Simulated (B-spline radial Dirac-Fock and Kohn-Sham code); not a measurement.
Photoemission from Cf at 1000 eV, detector at θ = 60°, φ = 180°

System: neutral californium in the configuration [Rn] 5f10 7s2. Model: Dirac-Hartree-Slater photoionisation with a Latter tail; cross sections with all multipoles, angular parameters from the dipole term and its interference with E2. Program: a radial finite-basis atomic code. Thresholds are tabulated edges, those marked * orbital energies of the model. For linearly polarised light dσ/dΩ = σ/(4π) [1 + β P₂(cos θ) + (δ + γ cos²θ) sin θ cos φ], with θ from the polarisation vector and φ the angle between the beam and the projection of the electron momentum on the plane normal to the polarisation. The dipole factor is 1 + βP₂ and the non-dipole term is the rest of the bracket. Open shells are filled statistically over j.

Input file task.json (cfg lists n, l and occupation; rrms is the nuclear radius in fm):

```json
{"items": [{
  "Z": 98,
  "q": 0,
  "cfg": [[1, 0, 2], [2, 0, 2], [2, 1, 6], [3, 0, 2], [3, 1, 6], [3, 2, 10], [4, 0, 2], [4, 1, 6], [4, 2, 10], [4, 3, 14], [5, 0, 2], [5, 1, 6], [5, 2, 10], [5, 3, 10], [6, 0, 2], [6, 1, 6], [7, 0, 2]],
  "A": 251,
  "rrms": 5.8435,
  "do": "xps",
  "hv": [53.7, 58.1, 60, 72.3, 80, 100, 112.0, 118.0, 155.0, 200, 235.0, 277.0, 323.0, 400, 443.0, 819.0, 1000, 1130.0, 1720.0, 1770.0, 1860.0, 2110.0, 5414.7, 7330.0, 8047.8, 8640.0, 11800.0, 12800.0, 13000.0],
  "edges": {"K": 134939.0, "L1": 26010.0, "L2": 25108.0, "L3": 19907.0, "M1": 6761.0, "M2": 6345.0, "M3": 5116.0, "M4": 4484.0, "M5": 4247.0, "N1": 1813.0, "N2": 1620.0, "N3": 1292.0, "N4": 991.0, "N5": 930.0, "N6": 538.0, "N7": 520.0, "O1": 416.0, "O2": 341.0, "O3": 245.0, "O4": 137.0, "O5": 122.0}
}]}
```

Run with: `python xray2_run.py task.json out`

| subshell | threshold (eV) | σ (kb) | β | γ | δ | dipole factor | non-dipole term | dσ/dΩ (kb/sr) |
| --- | --- | --- | --- | --- | --- | --- | --- | --- |
| 4d3/2 | 991.0 | 107 | 1.93 | 0.04 | 0.002 | 0.759 | -0.011 | 6.38 |
| 4d5/2 | 930.0 | 355 | -0.21 | -0.03 | -0.059 | 1.026 | +0.058 | 30.6 |
| 4f5/2 | 538.0 | 1000 | 0.49 | -0.06 | 0.005 | 0.938 | +0.008 | 75.5 |
| 4f7/2 | 520.0 | 1300 | 0.54 | -0.06 | 0.007 | 0.932 | +0.007 | 97.2 |
| 5s | 416.0 | 18.5 | 1.18 | 0.62 | 0.008 | 0.852 | -0.140 | 1.05 |
| 5p1/2 | 341.0 | 13.2 | 0.53 | 0.45 | 0.044 | 0.934 | -0.135 | 0.839 |
| 5p3/2 | 245.0 | 64.1 | 0.83 | 0.31 | 0.035 | 0.897 | -0.098 | 4.08 |
| 5d3/2 | 137.0 | 65.0 | 0.54 | 0.23 | 0.035 | 0.932 | -0.081 | 4.40 |
| 5d5/2 | 122.0 | 101 | 0.97 | 0.24 | 0.020 | 0.879 | -0.070 | 6.53 |
| 5f5/2 | 10.08* | 61.3 | 0.88 | -0.03 | 0.013 | 0.889 | -0.006 | 4.31 |
| 5f7/2 | 8.26* | 77.3 | 0.92 | -0.03 | 0.016 | 0.885 | -0.007 | 5.40 |
| 6s | 60.34* | 4.44 | 1.33 | 0.61 | 0.004 | 0.834 | -0.135 | 0.247 |
| 6p1/2 | 38.23* | 2.77 | 0.85 | 0.59 | 0.007 | 0.894 | -0.135 | 0.167 |
| 6p3/2 | 24.49* | 10.3 | 0.98 | 0.34 | 0.016 | 0.877 | -0.087 | 0.650 |
| 7s | 5.49* | 0.355 | 1.35 | 0.61 | 0.004 | 0.831 | -0.134 | 0.0197 |

Values without a named source are computed, but for edge energies of neutral atoms, which are taken from tables.
